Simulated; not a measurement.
Reactions of BGaH4, SMILES `[BH2][GaH2]`.

Calculated with an electronic-structure code (gas phase, PBE0-D4/def2-TZVP geometries, no zero-point term in ΔE). CBS: MP2 limit from def2 TZ/QZ plus the TZ coupled-cluster correction, frozen cores. This one scheme is used for every species. DFT in def2-TZVPP. For Ga, Ge outer-core shells are correlated without core-valence functions, which leaves a few kJ/mol of doubt a bond. Scalar relativity is left out up to krypton. Each species was taken in one conformer, which may not be the lowest.

| reaction | PBE-D4 (kJ/mol) | ωB97X-V (kJ/mol) | ωB97M-V (kJ/mol) |
| --- | --- | --- | --- |
| `[BH2][GaH2]` + `C=CCN[SiH3]` → `BN([SiH3])CC=C` + `[GaH3]` | -154 | -158 | -163 |
| `[BH2][GaH2]` + `NCCN` → `BNCCN` + `[GaH3]` | -174 | -176 | -181 |
| `[BH2][GaH2]` + `CC#CC[SiH3]` → `[SiH3][CH2][GaH2]` + `BC#CC` | -100 | -96 | -102 |
| `[BH2][GaH2]` + `C=N` → `C=[N][GaH2]` + BH₃ | -33 | -37 | -37 |
| `[BH2][GaH2]` + `NC(O)BF` → `O[BH][GaH2]` + `NCBF` | -200 | -202 | -206 |
| `[BH2][GaH2]` + `C=N` → `BN=C` + `[GaH3]` | -147 | -133 | -138 |
| `[BH2][GaH2]` + HCl → `[Cl][GaH2]` + BH₃ | -126 | -142 | -141 |
| `[BH2][GaH2]` + `[CH3][GeH2][SH]` → `[BH2][GaH][GeH2][CH3]` + H₂S | 2 | 14 | 12 |
| `[BH2][GaH2]` + `BN=C` → `BC=NB` + `[GaH3]` | -18 | -18 | -20 |
| `[BH2][GaH2]` + `O[SiH3]` → `[SiH3][O][GaH2]` + BH₃ | -78 | -96 | -94 |

(1) Give the CCSD(T)/CBS values in the same order. (An estimate is asked.)

Largest T1 diagnostic: 0.017, for `BC=NB`.

Answers

(1) The calculation gave: -157, -172, -103, -38, -205, -126, -138, 6, -14, -94 kJ/mol.

Wall times of runs on species here (2 to 16 atoms): PBE-D4/def2-TZVPP single point (24 runs), 0.2 to 5.5 s each on 2 to 4 threads; PBE0-D4/def2-TZVP vibrational analysis (22 runs), 1.5 s to 4.2 min each on 2 to 4 threads, plus one NVIDIA H100 GPU for one of the runs. They ran on various AMD EPYC, Arm Neoverse and Intel Xeon processors (where recorded). Some hosts and some GPUs were shared, so the times are rough. The program was a development build.
